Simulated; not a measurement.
Trial structure: C2H9NSi (intended: SMILES CNC[SiH3]), all coordinates scaled by 0.85.

```xyz
13

C      1.0588     1.0129     0.2532
N      1.0154    -0.1887    -0.0707
C      0.0115    -0.7629     0.4025
Si    -1.3291    -0.4498    -0.4172
H      1.8524     1.3964    -0.0841
H      1.0704     1.1021     1.1934
H      0.3258     1.4885    -0.1043
H      1.0054    -0.2475    -0.9585
H      0.1541    -1.6946     0.3632
H     -0.1131    -0.5368     1.3115
H     -2.2607    -1.1471     0.0385
H     -1.1564    -0.7290    -1.6232
H     -1.6345     0.7565    -0.3042
```
Charge 0, spin multiplicity 1.

Level of theory: B3LYP (VWN5)/def2-TZVP, restricted.

After 15 energy evaluations the energy has fallen by 215.8 kcal/mol and the intended bonds are there. The end point (C1): minimum.

Final geometry:
```xyz
13

C      1.2688     1.2132     0.2701
N      1.2245    -0.2150    -0.0097
C      0.0080    -0.8980     0.4454
Si    -1.6235    -0.5248    -0.4733
H      2.2009     1.6261    -0.1190
H      1.2648     1.3686     1.3521
H      0.4350     1.7954    -0.1516
H      1.3725    -0.3824    -0.9977
H      0.1752    -1.9786     0.3807
H     -0.1217    -0.6889     1.5125
H     -2.6990    -1.4223     0.0216
H     -1.4270    -0.7710    -1.9261
H     -2.0784     0.8776    -0.3048
```

Another start of this set ends 23.4 kcal/mol lower at this level (CCN[SiH3]; C1). Bonds are judged by distance (1.2 times the sum of covalent radii, 1.32 for bridging hydrogen, 1.5 where pieces are held stiffly; atoms across a flat four-ring of two O, N, S or halogen bridges, and doubly bridged s-block atoms, are not joined).
